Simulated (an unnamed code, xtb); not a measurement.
BrH3Si3: which of two structures lies lower

We compare a, a singlet given by its coordinates, with b, a singlet given by its coordinates. Both are isolated molecules in the gas phase, relaxed with BLYP-D3(BJ)/def2-SVP.

a (Å):

```xyz
7

Br    2.8024   -0.4087   -0.3149
Si   -0.6798   -0.4152   -0.1800
Si    0.9825   -1.6946    1.0952
Si    1.3268   -2.2045   -1.1788
H    -0.6272   -0.4336   -1.7000
H    -2.0223   -0.9741    0.1970
H    -0.5360    1.0294    0.1933
```

Close contacts (Å): Br1–Si3 2.64, Br1–Si4 2.48, Si2–Si3 2.45, Si2–Si4 2.87, Si3–Si4 2.36, Si2–H5 1.52, Si2–H6 1.50, Si2–H7 1.50.

b (Å):

```tsv
atom	x (Å)	y (Å)	z (Å)
Br	-2.9509	3.7832	-2.6674
Si	-0.7926	-0.6945	-1.8070
Si	-0.4975	1.3213	-0.7983
Si	-2.3741	1.6910	-2.0328
H	-1.9478	-1.2923	-2.5749
H	0.3585	-1.6620	-1.9277
H	-3.4025	0.8138	-2.7055
```

Close contacts (Å): Br1–Si4 2.26, Si2–Si3 2.27, Si2–Si4 2.87, Si3–Si4 2.28, Si2–H5 1.51, Si2–H6 1.51, Si4–H7 1.51.

Q: Which of the two would you expect CCSD(T)/def2-SVP + ΔMP2/def2-TZVPP electronic energies to favour?

A: Structure b; the calculation gives E(b) − E(a) = −6.13 kJ/mol.

How the difference moves with the method:

| level | geometry | E(b) − E(a) (kJ/mol) | departure from the last row (kJ/mol) | job, with rough time for the two |
| --- | --- | --- | --- | --- |
| BLYP-D3(BJ)/def2-SVP | BLYP-D3(BJ)/def2-SVP | −3.90 | +2.23 | optimisation, 5.3 min |
| HF/def2-SVP | BLYP-D3(BJ)/def2-SVP | +3.67 | +9.81 | part of the CCSD(T) run |
| MP2/def2-SVP | BLYP-D3(BJ)/def2-SVP | −24.37 | −18.24 | part of the CCSD(T) run |
| CCSD(T)/def2-SVP | BLYP-D3(BJ)/def2-SVP | −9.44 | −3.31 | single point |
| CCSD(T)/def2-SVP + ΔMP2/def2-TZVPP | BLYP-D3(BJ)/def2-SVP | −6.13 |  | single point, 1.9 min |

HF/def2-SVP puts the two in the other order. The largest departure from CCSD(T)/def2-SVP + ΔMP2/def2-TZVPP is that of MP2/def2-SVP, 18.24 kJ/mol. Levels run at GFN2-xTB geometries aren't shown. The last row adds to CCSD(T) the change of the MP2 difference between the two basis sets, here +3.31 kJ/mol.

With harmonic frequencies from BLYP-D3(BJ)/def2-SVP (ideal gas, rigid rotor, one conformer each, 298.15 K, 1 atm): on the last row, ΔE + ΔZPE = −6.96 kJ/mol. A mode under 50 cm⁻¹ makes harmonic enthalpies and free energies unreliable, so none is given.

The correlated steps freeze 24 core orbitals; the filled d shell of Br is correlated, in a basis made for valence electrons. Run with the unnamed code; the last row on 1 thread of AMD EPYC (Zen 3) on a shared host.

Cost: 14 timed runs behind this (inputs of 7 atoms) took 0.72 s to 2.9 min of wall time each (median 27 s), on one thread of AMD EPYC (Zen 3). The machines were shared, so the times are rough. The unnamed code was a development build.
